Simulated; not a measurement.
Results of a calculation; reference values are marked as such.
All-electron atom: Pa4+ in [Rn] 5f1. Level of theory: Dirac Kohn-Sham, PBE, spin-unpolarised, spherical densities, point nucleus; open shells fill j = l - 1/2 first (a radial shooting solver on a logarithmic mesh with Libxc functionals).

Normalised radial functions P(r) = r R(r) (large component), r in bohr:

```
   r/bohr * 5d3/2, o 6p3/2 (the largest magnitude, 1.23, reaches the edge; | marks zero, & curves that meet)
0.0005527                             &
0.0007431                             &
0.0009912                             &
 0.001333                             &
 0.001792                             &
  0.00239                             &
 0.003213                             &
 0.004319                             &
 0.005807                             *o
 0.007746                             *o
  0.01041                             *o
    0.014                             |*o
  0.01867                             |* o
  0.02511                             | *o
  0.03376                             |   &
  0.04502                             |  o  *
  0.06053                             o        *
  0.08138                          o  |          *
   0.1094                        o    |        *
   0.1459                          o  | *
   0.1962                     *       | o
   0.2638              *              |      o
   0.3518                   *         |   o
    0.473                        o    |     *
    0.636                  o          |                      *
   0.8482                         o   |                          *
     1.14                             |         o        *
    1.533                             |        *         o
    2.061                             | *              o
    2.749                             *        o
    3.696                             *  o
     4.97                             &
```

5d3/2: eigenvalue -134.52 eV, 2 radial nodes at r = 0.156, 0.428 bohr, <r> = 0.888 bohr, 90 % of the charge inside 1.29 bohr. 6p3/2: eigenvalue -54.185 eV, 4 radial nodes at r = 0.0631, 0.177, 0.408, 0.930 bohr, <r> = 1.82 bohr, 90 % of the charge inside 2.59 bohr.

Cost: the run behind this took 0.26 s of wall time on one thread (processor not recorded).
